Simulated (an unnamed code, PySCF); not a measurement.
B(F)2(Cl)(HOMe) (CH4BClF2O), SMILES CO.FB(F)Cl (of its parts, which are bonded in the computed structure), neutral, multiplicity 1. Atoms are numbered in the order given.

```xyz
10

B      0.3440     0.0498     0.4877
F     -0.0843     1.2694     0.8998
F      1.6151    -0.2605     0.8312
Cl    -0.8911    -1.2826     0.6369
C     -0.5457     0.8647    -1.9177
O      0.5272     0.2459    -1.1802
H     -0.6984     1.8996    -1.5819
H     -1.4361     0.2643    -1.6990
H     -0.3117     0.8192    -2.9894
H      1.3786     0.6904    -1.3259
```
Charge 0, spin multiplicity 1.

Geometry optimised at B3LYP-D3(BJ)/def2-SVP.

Two levels are set side by side: PBE-D3(BJ)/def2-SVP (unnamed code) and B3LYP-D3(BJ)/def2-SVP (unnamed code). Each level has its own optimised geometry; the coordinates shown are those of the second. Frequencies come from the Hessian of PySCF at each geometry. Differences are taken from unrounded values.

```json
[
 {"quantity": "mean bond length (Å)", "B3LYP-D3(BJ)": "1.325", "PBE-D3(BJ)": "1.334", "PBE-D3(BJ) minus B3LYP-D3(BJ)": "0.008"},
 {"quantity": "bond B1–F2 (Å)", "B3LYP-D3(BJ)": "1.357", "PBE-D3(BJ)": "1.365", "PBE-D3(BJ) minus B3LYP-D3(BJ)": "0.008"},
 {"quantity": "bond B1–F3 (Å)", "B3LYP-D3(BJ)": "1.353", "PBE-D3(BJ)": "1.361", "PBE-D3(BJ) minus B3LYP-D3(BJ)": "0.008"},
 {"quantity": "bond B1–Cl4 (Å)", "B3LYP-D3(BJ)": "1.823", "PBE-D3(BJ)": "1.822", "PBE-D3(BJ) minus B3LYP-D3(BJ)": "-0.001"},
 {"quantity": "bond B1–O6 (Å)", "B3LYP-D3(BJ)": "1.689", "PBE-D3(BJ)": "1.710", "PBE-D3(BJ) minus B3LYP-D3(BJ)": "0.021"},
 {"quantity": "bond C5–O6 (Å)", "B3LYP-D3(BJ)": "1.442", "PBE-D3(BJ)": "1.446", "PBE-D3(BJ) minus B3LYP-D3(BJ)": "0.004"},
 {"quantity": "bond C5–H7 (Å)", "B3LYP-D3(BJ)": "1.099", "PBE-D3(BJ)": "1.107", "PBE-D3(BJ) minus B3LYP-D3(BJ)": "0.008"},
 {"quantity": "bond C5–H8 (Å)", "B3LYP-D3(BJ)": "1.096", "PBE-D3(BJ)": "1.105", "PBE-D3(BJ) minus B3LYP-D3(BJ)": "0.009"},
 {"quantity": "bond C5–H9 (Å)", "B3LYP-D3(BJ)": "1.098", "PBE-D3(BJ)": "1.106", "PBE-D3(BJ) minus B3LYP-D3(BJ)": "0.008"},
 {"quantity": "bond O6–H10 (Å)", "B3LYP-D3(BJ)": "0.971", "PBE-D3(BJ)": "0.980", "PBE-D3(BJ) minus B3LYP-D3(BJ)": "0.009"},
 {"quantity": "highest harmonic wavenumber (cm⁻¹)", "B3LYP-D3(BJ)": "3765", "PBE-D3(BJ)": "3650", "PBE-D3(BJ) minus B3LYP-D3(BJ)": "-114"},
 {"quantity": "mean harmonic wavenumber (cm⁻¹)", "B3LYP-D3(BJ)": "1196", "PBE-D3(BJ)": "1164", "PBE-D3(BJ) minus B3LYP-D3(BJ)": "-32"},
 {"quantity": "zero-point energy (kcal/mol)", "B3LYP-D3(BJ)": "41.04", "PBE-D3(BJ)": "39.94", "PBE-D3(BJ) minus B3LYP-D3(BJ)": "-1.10"}
]
```

GGA bonds tend to be longer and softer than those of functionals with exact exchange. Differences between two approximate levels are no errors against the true value.
